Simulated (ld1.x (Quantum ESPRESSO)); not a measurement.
## Building the TM potential for chromium (Cr) (LDA (PZ), scalar-relativistic).

The input file (ld1.x (Quantum ESPRESSO) 7.5):

```
&input
   title='Cr', zed=24., rel=1, dft='PZ', iswitch=3,
   config='[Ar] 3d5 4s1 4p0',
   nld=3, rlderiv=1.40, eminld=-7.0, emaxld=5.0, deld=0.02
 /
 &inputp
   pseudotype=2, tm=.true., lloc=0,
   nlcc=.true., rcore=0.90,
   file_pseudopw='Cr.UPF', file_wfcaegen='ae.wfc', file_wfcncgen='nc.wfc', file_beta='beta', file_chi='chi'
 /
3
3P  2  1   6.00   0.00  0.90  0.90  0.0
3D  3  2   5.00   0.00  1.30  1.30  0.0
3S  1  0   2.00   0.00  1.10  1.10  0.0
 &test
   configts(1)='3s2 3p6 3d5 4s1 4p0'
 /
```

Command:

```bash
ld1.x < Cr.in > Cr.out
```

Resulting log (shortened: banner, matrices, multipoles, cross overlaps and the repeated all-electron block are left out):

```
Program LD1 v.7.5
     --------------------------- All-electron run ----------------------------

     Cr
     scalar relativistic calculation

     atomic number is 24.00
     dft =PZ   lsd =0 sic =0 latt =0  beta=0.20 tr2=1.0E-14
     Exchange-correlation= PZ
                           (   1   1   0   0   0   0   0)
     mesh =1183 r(mesh) =  99.18097 a.u. xmin = -7.00 dx = 0.01250
     1 Ry =  13.60569312 eV, c = 137.03599908

     n l     nl                  e(Ry)          e(Ha)          e(eV)
     1 0     1S 1( 2.00)      -431.1969      -215.5985     -5866.7332
     2 0     2S 1( 2.00)       -48.9119       -24.4560      -665.4807
     2 1     2P 1( 6.00)       -41.1822       -20.5911      -560.3124
     3 0     3S 1( 2.00)        -5.4065        -2.7033       -73.5597
     3 1     3P 1( 6.00)        -3.3330        -1.6665       -45.3484
     3 2     3D 1( 5.00)        -0.2301        -0.1151        -3.1307
     4 0     4S 1( 1.00)        -0.3086        -0.1543        -4.1985
     4 1     4P 1( 0.00)        -0.0795        -0.0398        -1.0823

     final scf error:  9.3E-15 reached in  26 iterations

     Etot =   -2096.955018 Ry,   -1048.477509 Ha,  -28530.526465 eV

     Ekin =    2117.105791 Ry,    1058.552896 Ha,   28804.691704 eV
     Encl =   -5008.495059 Ry,   -2504.247529 Ha,  -68144.046779 eV
     Eh   =     887.467099 Ry,     443.733550 Ha,   12074.605009 eV
     Exc  =     -93.032849 Ry,     -46.516425 Ha,   -1265.776399 eV

     normalization and overlap integrals

     s(1S/1S) =  1.000000  <r> =   0.0637  <r2> =    0.0055  r(max) =   0.0417
     s(2S/2S) =  1.000000  <r> =   0.2939  <r2> =    0.1021  r(max) =   0.2428
     s(2P/2P) =  1.000000  <r> =   0.2602  <r2> =    0.0834  r(max) =   0.1988
     s(3S/3S) =  1.000000  <r> =   0.9036  <r2> =    0.9446  r(max) =   0.7764
     s(3P/3P) =  1.000000  <r> =   0.9672  <r2> =    1.1077  r(max) =   0.7961
     s(3D/3D) =  1.000000  <r> =   1.5117  <r2> =    3.2908  r(max) =   0.8369
     s(4S/4S) =  1.000000  <r> =   3.3938  <r2> =   13.4272  r(max) =   2.7441
     s(4P/4P) =  1.000000  <r> =   5.0376  <r2> =   30.4238  r(max) =   3.8457

     ------------------------ End of All-electron run ------------------------

     --------------------- Generating NC pseudopotential ---------------------

      Generating local pot.: lloc=0, matching radius rcloc =   1.1000

      Computing core charge for nlcc:

       r > 0.90 : true rho core
       r < 0.90 : rho core = a sin(br)/r    a=   0.29  b=   3.17

      Integrated core pseudo-charge :   1.07

      Wfc   3P  rcut= 0.902  Using Troullier-Martins method

      Wfc   3D  rcut= 1.313  Using Troullier-Martins method

     ------------------- End of pseudopotential generation -------------------

     Computing logarithmic derivative in   1.40595
     Computing logarithmic derivative in   1.40595
     Computing the partial wave expansion
       no projector for channel:   0
     R is outside the sphere for l=    1 j= 0.00
     R is outside the sphere for l=    2 j= 0.00

     ---------------------- Testing the pseudopotential ----------------------

     Cr
     scalar relativistic calculation

     atomic number is 24.00   valence charge is 14.00
     dft =PZ   lsd =0 sic =0 latt =0  beta=0.20 tr2=1.0E-14
     mesh =1183 r(mesh) =  99.18097 xmin = -7.00 dx = 0.01250

     n l     nl             e AE (Ry)        e PS (Ry)    De AE-PS (Ry)
     1 0     3S   1( 2.00)       -5.40654       -5.40658        0.00004
     2 1     3P   1( 6.00)       -3.33304       -3.33312        0.00008
     3 2     3D   1( 5.00)       -0.23010       -0.23010       -0.00000
     2 0     4S   1( 1.00)       -0.30859       -0.31733        0.00874  !
     3 1     4P   1( 0.00)       -0.07955       -0.08040        0.00085

     eps = 1.5E-15  iter = 19

     Etot =   -2096.955018 Ry,   -1048.477509 Ha,  -28530.526465 eV
     Etotps =  -173.180398 Ry,     -86.590199 Ha,   -2356.239354 eV

     Ekin =      83.970807 Ry,      41.985403 Ha,    1142.481028 eV
     Encl =    -358.177712 Ry,    -179.088856 Ha,   -4873.256039 eV
     Ehrt =     146.458607 Ry,      73.229303 Ha,    1992.670860 eV
     Ecxc =     -20.009459 Ry,     -10.004730 Ha,    -272.242562 eV
     (Ecc =      -0.283434 Ry,      -0.141717 Ha,      -3.856318 eV)
     Epseu=     -25.422640 Ry,     -12.711320 Ha,    -345.892641 eV

     ---------------------- End of pseudopotential test ----------------------
```

ld1.x takes every shell without a wave as core, so the model core holds the 4s electrons as well and exchange and correlation see them twice. This cancels in the reference configuration, but the file is broken for other ones, and its errors say nothing about a proper core correction.

Generation and configuration tests took about 1.4 s on one core of a shared server CPU.
